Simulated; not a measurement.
Calculated with an electronic-structure code (gas phase, PBE0-D4/def2-TZVP geometries, no zero-point term in ΔE). CCSD(T)/CBS is the MP2 limit (def2-TZVPP, def2-QZVPP) plus CCSD(T) − MP2 in def2-TZVPP, frozen cores. This one scheme is used for every species. Functionals use def2-TZVPP. B3LYP here is the variant with VWN-RPA as its local correlation; programs differ in this. HSE06 is defined as in plane-wave codes. Each species was taken in one conformer, which may not be the lowest.

Reaction (hydrogenolysis of a B–B bond): `CNBB(O)S` + H₂ → `OBS` + `BNC`

`CNBB(O)S`:

Cartesian coordinates in Å:
```
C -1.798 -1.486 -0.411
N -0.867 -0.385 -0.340
B 0.306 -0.318 0.393
B 1.289 1.073 0.331
O 2.641 1.063 0.500
S 0.501 2.679 0.011
H -2.794 -1.188 -0.068
H -1.442 -2.295 0.227
H -1.892 -1.866 -1.433
H -1.135 0.409 -0.904
H 0.596 -1.293 1.043
H 2.975 0.181 0.682
H 1.619 3.426 -0.033
```

H₂:

Z-matrix (Å, degrees):
```
H
H 1 0.746
```

`OBS`:

Z-matrix (Å, degrees):
```
B
S 1 1.813
O 1 1.351 2 121.4
H 1 1.193 2 120.6 3 -180.0
H 2 1.340 1 96.0 3 180.0
H 3 0.961 1 115.3 2 0.0
```

`BNC`:

```xyz
9

B     0.593    0.514    1.169
N     0.416    0.265   -0.180
C    -0.640   -0.510   -0.788
H    -0.192    0.057    1.951
H     1.525    1.180    1.516
H     1.075    0.648   -0.840
H    -1.302   -0.882   -0.006
H    -1.233    0.094   -1.482
H    -0.243   -1.368   -1.340
```

```
             level  ΔE (kJ/mol)  difference from CCSD(T)/CBS
       LDA (SPW92)        -25.9                         10.6
           BLYP-D4        -32.2                          4.3
         r2SCAN-D4        -33.2                          3.3
            B97M-V        -35.7                          0.8
           PBE0-D4        -33.9                          2.6
          B3LYP-D4        -38.0                         -1.5
        r2SCANh-D4        -35.3                          1.2
        r2SCAN0-D4        -38.2                         -1.7
          HSE06-D4        -34.1                          2.4
          BHLYP-D4        -46.1                         -9.6
      CAM-B3LYP-D4        -42.6                         -6.1
           ωB97X-V        -39.2                         -2.7
           ωB97M-V        -40.4                         -3.9
            B2PLYP        -45.2                         -8.7
          PBE-QIDH        -40.5                         -4.0
            revPBE        -38.7                         -2.2
              BLYP        -46.6                        -10.1
            r2SCAN        -35.5                          1.0
              PBE0        -40.5                         -4.0
             B3LYP        -49.4                        -12.9
           r2SCANh        -37.8                         -1.3
             HSE06        -40.3                         -3.8
             BHLYP        -55.6                        -19.1
         CAM-B3LYP        -49.5                        -13.0
           LC-ωPBE        -42.5                         -6.0
RPA@PBE/def2-TZVPP        -38.6                         -2.1
       HF/def2-SVP        -70.2                        -33.7
      MP2/def2-SVP        -40.0                         -3.5
  CCSD(T)/def2-SVP        -40.8                         -4.3
     HF/def2-TZVPP        -70.8                        -34.3
    MP2/def2-TZVPP        -36.9                         -0.4
SCS-MP2/def2-TZVPP        -43.2                         -6.7
   CCSD/def2-TZVPP        -43.9                         -7.4
CCSD(T)/def2-TZVPP        -37.8                         -1.3
     HF/def2-QZVPP        -71.3                        -34.8
    MP2/def2-QZVPP        -36.3                          0.2
SCS-MP2/def2-QZVPP        -42.6                         -6.1
      HF/CBS(def2)        -71.4                        -34.9
     MP2/CBS(def2)        -35.6                          0.9
    CCSD/CBS(def2)        -42.6                         -6.1
       CCSD(T)/CBS        -36.5                            0
```

What do rigid-rotor, harmonic-oscillator terms from PBE0-D4/def2-TZVP frequencies (298.15 K, 1 bar) make of the CCSD(T)/CBS value? (Estimate.)

The program gave: ΔZPE = +16.0 kJ/mol, ΔH = -26.2 kJ/mol, ΔS = 38 J/(mol·K), ΔG = -37.4 kJ/mol.

Largest T1 diagnostic among the species: 0.014.

From r2SCAN to r2SCAN0 (25 % exact exchange), in def2-TZVPP and without D4, ΔE moves by −5.4 kJ/mol. Leaving LDA and LC-ωPBE aside and taking each functional with its dispersion term where it has one, the values, not all of them listed here, spread over 22.7 kJ/mol, from BHLYP-D4 to revPBE-D4. LDA lies +8.6 kJ/mol from PBE without D4.

CCSD(T)/CBS has its own doubt, a few kJ/mol and more with outer-core shells, so smaller differences from it don't rank the levels.

Wall times of runs on species here (2 to 13 atoms): CCSD(T)/def2-QZVPP single point, 0.15 s on 2 threads; PBE0-D4/def2-TZVPP single point (4 runs), 0.05 to 4 s each on 2 to 4 threads; B3LYP-D4/def2-TZVPP single point (4 runs), 0.1 to 6.5 s each on 2 to 4 threads; r2SCAN-D4/def2-TZVPP single point (4 runs), 0.2 to 6.5 s each on 2 to 4 threads; wB97M-V/def2-TZVPP single point (4 runs), 0.15 to 14 s each on 2 to 4 threads; PBE0-D4/def2-TZVP vibrational analysis (4 runs), 0.15 s to 4.1 min each on 2 to 4 threads. The processor was Arm Neoverse V2 (where recorded). Some hosts were shared, so the times are rough. The program was a development build.
